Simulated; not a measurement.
The numbers below are computed, except where a source is named.
La, configuration [Xe] 5d1 6s2. Level of theory: scalar-relativistic Kohn-Sham, PBEsol, spin-polarised, spherical densities, point nucleus; open shells are filled with parallel spins first (spin-orbit coupling, left out, can overturn this in heavy ions) (a radial shooting solver on a logarithmic mesh with Libxc functionals).

Radial electron density D(r) = 4 pi r^2 rho(r):

```
   r/bohr * D(r) (the largest magnitude, 98, reaches the edge; | marks zero)
 0.003524 |          *
 0.004135 |            *
 0.004814 |               *
 0.005604 |                   *
 0.006524 |                      *
 0.007656 |                           *
 0.008913 |                              *
  0.01038 |                                  *
  0.01208 |                                     *
  0.01418 |                                        *
   0.0165 |                                         *
  0.01921 |                                         *
  0.02237 |                                        *
  0.02625 |                                      *
  0.03056 |                                    *
  0.03557 |                                    *
  0.04141 |                                      *
   0.0486 |                                          *
  0.05657 |                                               *
  0.06586 |                                                    *
  0.07667 |                                                      *
  0.08998 |                                                    *
   0.1047 |                                               *
   0.1219 |                                          *
    0.142 |                                       *
   0.1666 |                                         *
   0.1939 |                                             *
   0.2258 |                                              *
   0.2628 |                                          *
   0.3084 |                               *
   0.3591 |                     *
    0.418 |                *
   0.4866 |                *
   0.5711 |                  *
   0.6648 |                  *
    0.774 |              *
    0.901 |          *
    1.057 |      *
    1.231 |    *
    1.433 |   *
    1.668 |   *
    1.958 |  *
    2.279 | *
    2.653 |*
    3.089 |*
    3.625 |*
     4.22 *
    4.912 *
    5.719 *
    6.711 *
    7.813 *
    9.096 *
    10.59 *
    12.43 *
```

D(r) has 4 maxima, at r = 0.0175, 0.0773, 0.219, 0.609 bohr, and minima at 0.0336, 0.144, 0.446 bohr, inside which lie 1.96, 11.17, 28.91 electrons.

Timing: the calculation behind this took 0.33 s of wall time on one thread (processor not recorded).
